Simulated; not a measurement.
C3H7BO can be A, `BC1(O)CC1`, or B, `BCC1CO1`.

Calculated with an electronic-structure code (gas phase, PBE0-D4/def2-TZVP geometries, no zero-point term in ΔE). CCSD(T)/CBS adds triple-zeta CCSD(T) − MP2 to the extrapolated MP2 energy (def2 sets, frozen cores). Functionals use def2-TZVPP. B3LYP here is the variant with VWN-RPA as its local correlation; programs differ in this. Each species was taken in one conformer, which may not be the lowest.

Which isomer does CCSD(T)/CBS put lower? Give the gap. (An estimate is asked.)

Computed: A, by 39.0 kJ/mol.

Give E(B) − E(A) in kJ/mol with PBE-D4, ωB97M-V, B3LYP, CCSD/def2-TZVPP, HF/def2-TZVPP, B3LYP-D4, CCSD(T)/def2-TZVPP. (An estimate is asked.)

The calculation gave: PBE-D4 48.8, ωB97M-V 41.4, B3LYP 28.5, CCSD/def2-TZVPP 30.3, HF/def2-TZVPP -0.8, B3LYP-D4 31.8, CCSD(T)/def2-TZVPP 37.5. The order is the other way round with HF/def2-TZVPP.

Largest T1 diagnostic: 0.011.

In def2-TZVPP, CCSD(T) changes the Hartree–Fock value by +38.3 kJ/mol (the triples alone add +7.2 kJ/mol) and MP2 changes it by +47.5 kJ/mol. From PBE to PBE0 (25 % exact exchange), in def2-TZVPP and without D4, E(B) − E(A) moves by −3.1 kJ/mol.

Wall times of runs on species here (12 atoms): PBE-D4/def2-TZVPP single point (2 runs), 2.4 to 2.5 s each; CCSD(T)/def2-TZVPP single point (2 runs), 2.2 to 2.5 min each. They ran on 4 threads of Arm Neoverse V1. The hosts were shared with other jobs. The program was a development build.
